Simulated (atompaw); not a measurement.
**magnesium: PAW (atompaw) pseudisation with PBE, scalar-relativistic reference atom.**

atompaw 4.2.0.5 was run on this input:

```
Mg 12
GGA-PBE scalarrelativistic loggrid 1500 logderivrange -5 5 251
3 3 0 0 0 0
3 1 0
0 0 0
c
c
v
v
v
1
2.35 1.85 2.25 2.30
y
4.95
n
n
bloechl sinc
2 1 troulliermartins
PWSCFOUT
UPFDX 0.0125d0 UPFXMIN -7.d0 UPFZMESH 12.d0
END
```

Command:

```bash
atompaw < Mg.input > Mg.log
```

The program printed (summary file):

```
Completed calculations for Mg (AE)

 Exchange-correlation type: GGA, Perdew-Burke-Ernzerhof

 Radial integration grid is logarithmic
 r0 =   6.5145318E-04 h =   7.8174382E-03   n =      1500 rmax =   8.0000000E+01

 Scalar relativistic calculation

 AEatom converged in  30 iterations
   nz     =  12.00
   delta  =       7.388597096306E-17

 All Electron Orbital energies:
  n  l      occupancy      energy
  1  0      2.0000000E+00 -9.2582622E+01
  2  0      2.0000000E+00 -5.8685342E+00
  3  0      2.0000000E+00 -3.4584762E-01
  2  1      6.0000000E+00 -3.4260501E+00
  3  1      0.0000000E+00 -9.7748524E-02

 Total energy
   Total                    :     -400.55967228090151

 ---
 Completed calculations for Mg (SC)

 Exchange-correlation type: GGA, Perdew-Burke-Ernzerhof

 Radial integration grid is logarithmic
 r0 =   6.5145318E-04 h =   7.8174382E-03   n =      1500 rmax =   8.0000000E+01

 Scalar relativistic calculation

 SCatom converged in   1 iterations
   nz     =  12.00
   delta  =       7.477160286817E-19

 Valence Electron Orbital energies:
  n  l      occupancy      energy
   3  0      2.0000000E+00 -3.4584762E-01
   2  1      6.0000000E+00 -3.4260501E+00
   3  1      0.0000000E+00 -9.7748525E-02

 Total energy
   Total                    :     -400.55967228043841
   Valence                  :      -95.28547942085066

 PAW parameters:
       lmax =            1
         rc =    2.3539469095075205
        irc =         1049
   rc_shape =    1.8617132413571020
    rc_vloc =    2.2636877537014746
    rc_core =    2.2993686233087440
   Vloc: Norm-conserving Troullier-Martins with l= 2;e=   1.0000E+00
   Projector type: Bloechl + Gram-Schmidt ortho.
   Sinc^2 compensation charge shape zeroed at   1.8617E+00

 Number of basis functions     4
 No.   n  nodes  l      Energy         Cp coeff         Occ
  1    3    2    0   -0.3458476E+00 -0.7929319E+01  0.2000000E+01
  2  999    3    0    0.4950000E+01 -0.1291118E+02  0.0000000E+00
  3    2    0    1   -0.3426050E+01  0.7950135E+01  0.6000000E+01
  4    3    1    1   -0.9774853E-01  0.1135075E+02  0.0000000E+00

 Eigenvalues of overlap operator (in the basis of projectors):
    1        2.44787466E-01
    2        3.99741804E+00
    3        1.95737927E+01
    4        2.09221504E+01

 Orbital leakage outside PAW augmentation regions
   orb  is_core?  %out_of_sphere
   1 0    T           0.00
   2 0    T           0.04
   3 0    F          71.13
   2 1    F           0.19
   3 1    F          89.64

 Summary of PAW energies
   Total valence energy     :    -95.28547958871651
   Smooth energy            :      6.03201719735360
   One center               :   -101.31749678607011
   Smooth kinetic           :      7.03270070913957
   Vloc energy              :     -1.57640277206552
   Smooth exch-corr         :     -1.94361145597895
   One-center xc            :    -30.73024396033349
```

The run took about 3.1 s on one core of a shared server CPU.
